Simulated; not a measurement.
Program: an electronic-structure code. Geometries: PBE0-D4/def2-TZVP. ΔE: electronic, gas phase. CCSD(T)/CBS adds triple-zeta CCSD(T) − MP2 to the extrapolated MP2 energy (def2 sets, frozen cores). This one scheme is used for every species. DFT in def2-TZVPP. For Ga outer-core shells are correlated without core-valence functions, which leaves a few kJ/mol of doubt a bond. Scalar relativity is left out up to krypton. One conformer a species, not always the lowest.

`[F][GaH][Cl]` + `NCN` → `NC[NH][GaH][Cl]` + H–F  (ligand exchange at a Ga–F bond)

`[F][GaH][Cl]`:

```xyz
4

F     0.903   -0.158    1.459
Ga    0.044    0.150   -0.028
Cl   -1.095   -1.509   -0.700
H     0.148    1.517   -0.731
```

`NCN`:

```xyz
9

N    -0.576    0.602   -1.050
C     0.126   -0.403   -0.296
N     0.099   -0.178    1.145
H    -1.487    0.760   -0.635
H    -0.080    1.484   -1.026
H     1.141   -0.470   -0.712
H    -0.354   -1.370   -0.476
H     0.409   -1.003    1.646
H     0.722    0.579    1.404
```

`NC[NH][GaH][Cl]`:

Cartesian coordinates in Å:
```
N 0.579 -0.552 -1.800
C 0.622 -0.737 -0.370
N -0.479 -0.182 0.392
Ga -0.414 1.185 1.570
Cl -2.314 1.659 2.456
H -0.203 -1.048 -2.209
H 0.467 0.429 -2.028
H 1.547 -0.288 0.002
H 0.702 -1.814 -0.186
H -1.364 -0.640 0.231
H 0.856 1.987 1.941
```

H–F:

Cartesian coordinates in Å:
```
F 0.340 0.018 0.309
H -0.340 -0.018 -0.309
```

| level | ΔE (kJ/mol) |
| --- | --- |
| B2PLYP | 41.1 |
| MP2/def2-QZVPP | 23.9 |

Q: What does CCSD(T)/CBS give? (Estimate.)

A: the program gave: +25.3 kJ/mol. The listed levels differ from it by 15.8, -1.4 kJ/mol.

Largest T1 diagnostic among the species: 0.013.

The D4 term adds −10.4 kJ/mol with B3LYP and −5.9 kJ/mol with PBE0; it sums over pairs of atoms, weighted by their polarisabilities, and B3LYP, whose exchange is more repulsive, gets the larger term. In def2-TZVPP, CCSD(T) changes the Hartree–Fock value by −26.9 kJ/mol (the triples alone add −3.3 kJ/mol) and MP2 changes it by −31.1 kJ/mol.

B3LYP here is the variant with VWN-RPA as its local correlation; programs differ in this.

CCSD(T)/CBS has its own doubt, a few kJ/mol and more with outer-core shells, so smaller differences from it don't rank the levels.

Wall-clock times of runs on species here (2 to 11 atoms): CCSD(T)/def2-QZVPP single point, 0.75 s on 2 threads; PBE0-D4/def2-TZVPP single point (4 runs), 0.15 to 3.4 s each on 2 to 4 threads; PBE0-D4/def2-TZVP relaxation (4 runs), 0.76 to 35 s each on 2 to 4 threads; MP2/def2-QZVPP single point (3 runs), 9 to 24 s each on 2 to 4 threads; CCSD(T)/def2-TZVPP single point (4 runs), 0.25 s to 4.1 min each on 2 to 4 threads; PBE0-D4/def2-TZVP vibrational analysis (3 runs), 1.2 to 65 s each on 2 threads. They ran on Arm Neoverse V1 or Arm Neoverse V2 (where recorded). Some hosts were shared, and the program was a development build.
